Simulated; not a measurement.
`CC(C)[NH][Ti]([F])([F])[NH]C(C)C` → `CC[N](C)[Ti]([F])([F])[N](C)CC`  (isomerisation)

Gas-phase electronic energies from the program, PBE0-D4/def2-TZVP geometries. CCSD(T)/CBS adds triple-zeta CCSD(T) − MP2 to the extrapolated MP2 energy (def2 sets, frozen cores). Functionals use def2-TZVPP. For Ti outer-core shells are correlated without core-valence functions, which leaves a few kJ/mol of doubt a bond. Scalar relativity is left out up to krypton. One conformer a species, not always the lowest.

CCSD(T)/CBS gives +16.6 kcal/mol.

(1) Another level gave +16.7 kcal/mol. Which?
A. PBE/def2-TZVPP
B. LDA (SPW92)/def2-TZVPP
C. HF/def2-TZVPP
D. r2SCAN0-D4/def2-TZVPP

Largest T1 diagnostic among the species: 0.020.

## Answers

(1) D. r2SCAN0-D4 16.7, LDA (SPW92) 14.1, HF/def2-TZVPP 19.2, PBE 15.3 kcal/mol.

At CCSD(T), def2-SVP lies −3.9 kcal/mol from the extrapolated value and def2-TZVPP −0.6 kcal/mol. The D4 term adds −1.2 kcal/mol with B3LYP and −0.7 kcal/mol with PBE0; it sums over pairs of atoms, weighted by their polarisabilities, and B3LYP, whose exchange is more repulsive, gets the larger term.

B3LYP here is the variant with VWN-RPA as its local correlation; programs differ in this.

CCSD(T)/CBS has its own doubt, a few kJ/mol and more with outer-core shells, so smaller differences from it don't rank the levels.

Wall-clock times of runs on species here (27 atoms): CCSD(T)/def2-SVP single point (2 runs), 5.5 to 17 s each; r2SCAN0-D4/def2-TZVPP single point (2 runs), 2.6 to 21 s each; PBE0-D4/def2-TZVP relaxation (2 runs), 24 to 51 s each; CCSD(T)/def2-TZVPP single point (2 runs), 1.8 to 2.1 min each. They ran on one NVIDIA H100 GPU, with 11 threads of AMD EPYC 7R13. The hosts were shared with other jobs. The program was a development build.
